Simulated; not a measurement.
Input (B3LYP/def2-TZVPD):

Input:
```yaml
crystal:
  periodic: [false, false, false]
  atoms:
    - {symbol: Mg, position_ang: [-0.00000000, -0.00000000, -1.30205059]}
    - {symbol: Cl, position_ang: [0.00000000, 0.00000000, 0.91909453]}
basis:
  gaussian:
    orbitals: def2-TZVPD
hamiltonian:
  xc: {name: B3LYP}
total_charge: -1
```

Output:

```
Functional definition: B3LYP
integrals: 0.02 GiB planned
604 factors; their error is unknown
mean field: 0.20 GiB planned
mean field evaluation 1: about -17968.5724 eV, gradient 3.0e1 eV
mean field evaluation 2: about -17968.2116 eV, gradient 3.7e1 eV
mean field evaluation 4: about -17971.1346 eV, gradient 5.2e-1 eV
mean field evaluation 8: about -17971.1889 eV, gradient 1.1e-2 eV
mean field -17971.18892523 eV, -660.4290116929 hartree, gradient 5.7e-5 eV, S^2 0.000000; 0 other end points of the search recorded, 0 dependent functions left out
reference -17971.18909024 eV, -660.4290177567 hartree; 15, 15 occupied and 66, 66 virtual orbitals, 604 factors
Total energy: -17971.18909024 eV, -660.4290177567 hartree
```

This state (charge -1, singlet) is run at the relaxed geometry of the species with charge 0 and multiplicity 2.
